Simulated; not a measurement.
The numbers below are computed, except where a source is named.
All-electron atom: Fm II in [Hg] 5f12 6p5 7s1 7p1 (not the ground configuration). Code: a radial shooting solver on a logarithmic mesh with Libxc functionals. Model: Dirac Kohn-Sham, BLYP, spin-unpolarised, spherical densities, finite nucleus; open shells fill j = l - 1/2 first; Fermi nuclear charge, rms radius 5.89 fm (estimated from 0.836 A^(1/3) + 0.57 fm).

X-ray form factor f0, the Fourier transform of the density (f0(0) = 99):

sin(theta)/lambda (1/angstrom)  f0 (electrons)
0.05                                    97.625
0.1                                     94.227
0.15                                    89.951
0.2                                     85.363
0.25                                    80.678
0.3                                     76.061
0.4                                     67.576
0.5                                     60.469
0.6                                     54.647
0.8                                     45.770
1                                       39.256
1.25                                    33.025
1.5                                     27.994
2                                       20.398

Cost: the calculation behind this took 0.23 s of wall time on one thread (processor not recorded).
